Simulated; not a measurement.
Species: the ruthenium ion Ru33+. Configuration: [Ne] 3s1 (the NIST ground configuration).

Calculated with a radial shooting solver on a logarithmic mesh with Libxc functionals: Dirac Kohn-Sham, LDA (Slater exchange, Perdew-Wang correlation), spin-unpolarised, spherical densities, point nucleus.

Energy parts (eV):
part                       energy
total                  -99375.524
kinetic                104090.050
electron-nucleus      -214416.620
Hartree                 12891.813
exchange-correlation    -1940.767

Orbitals (lengths in bohr, moments of r in powers of bohr; <r^-3> diverges for s and p1/2; r(max) is where P^2 peaks):
| orbital | occ. | eigenvalue (eV) | <r^2> | <r^-3> | r(max) |
|---|---|---|---|---|---|
| 1s1/2 | 2 | -23784.14 | 0.001510 | - | 0.02173 |
| 2s1/2 | 2 | -4922.997 | 0.02400 | - | 0.1220 |
| 2p1/2 | 2 | -4711.410 | 0.01791 | - | 0.09443 |
| 2p3/2 | 4 | -4575.287 | 0.01913 | 2910 | 0.09831 |
| 3s1/2 | 1 | -1982.981 | 0.1356 | - | 0.3283 |
| 3p1/2 | 0 | -1911.624 | 0.1248 | - | 0.3100 |
| 3p3/2 | 0 | -1877.093 | 0.1297 | 750.5 | 0.3169 |
| 3d3/2 | 0 | -1778.439 | 0.09857 | 125.0 | 0.2486 |
| 3d5/2 | 0 | -1770.297 | 0.09984 | 118.9 | 0.2505 |
| 4s1/2 | 0 | -1061.389 | 0.4575 | - | 0.6463 |
| 4f5/2 | 0 | -956.7067 | 0.3071 | 15.33 | 0.4660 |
| 4f7/2 | 0 | -955.3703 | 0.3084 | 15.15 | 0.4671 |

The highest occupied level is 3s1/2 at -1983.0 eV. Summed over all electrons, <r^2> = 0.2989 bohr^2, which gives a Langevin (diamagnetic) susceptibility term of -0.237 x 10^-6 cm^3/mol. The density falls to 0.001 e/bohr^3 at r = 0.84 bohr. For comparison, the ionisation energy in NIST's Atomic Spectra Database is 2013.0 eV (semi-empirical). In exact Kohn-Sham theory the highest level is minus the ionisation energy, but local and semilocal functionals leave it too shallow, through self-interaction and a potential that decays too fast; potentials with the right tail come closer.

Beside tabulated values, note that spin-unpolarised runs miss the spin-polarisation part of the exchange energy of open shells.

The calculation behind this needed 0.06 s on one thread (processor not recorded).
